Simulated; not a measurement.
Reactions of CH$_{4}$NPSi, SMILES `N#C[SiH2]P`.

Gas-phase electronic energies from the program, PBE0-D4/def2-TZVP geometries. CCSD(T)/CBS is the MP2 limit (def2-TZVPP, def2-QZVPP) plus CCSD(T) − MP2 in def2-TZVPP, frozen cores. This one scheme is used for every species. One conformer a species, not always the lowest.

```csv
reaction,CCSD(T)/CBS(def2) (kcal/mol)
`N#C[SiH2]P` + `OB(F)F` → `FB(F)OP` + `N#C[SiH3]`,12.0
`N#C[SiH2]P` + `OBO` → `N#COBO` + `[SiH3]P`,34.2
`N#C[SiH2]P` + H₂S → `PS` + `N#C[SiH3]`,4.1
`N#C[SiH2]P` + `CNC` → `CN(C)P` + `N#C[SiH3]`,?
`N#C[SiH2]P` + NH₃ → `N[SiH2]P` + `C#N`,-0.4
`N#C[SiH2]P` + `[OH][AlH2]` → `[AlH2][O]P` + `N#C[SiH3]`,?
`N#C[SiH2]P` + `CCO` → `CCOC#N` + `[SiH3]P`,26.0
```

Task: Fill in the missing values. (Estimate.)

Result: Computed: `N#C[SiH2]P` + `CNC` → `CN(C)P` + `N#C[SiH3]`: +8.6 kcal/mol; `N#C[SiH2]P` + `[OH][AlH2]` → `[AlH2][O]P` + `N#C[SiH3]`: +7.8 kcal/mol.

Largest T1 diagnostic: 0.015, for `N#COBO`.

Wall times of runs on species here: PBE0-D4/def2-TZVP vibrational analysis (17 runs), 2.9 s to 1.8 min each. They ran on 2 to 4 threads of various AMD EPYC, Arm Neoverse and Intel Xeon processors (where recorded). Some shared hosts; development build.
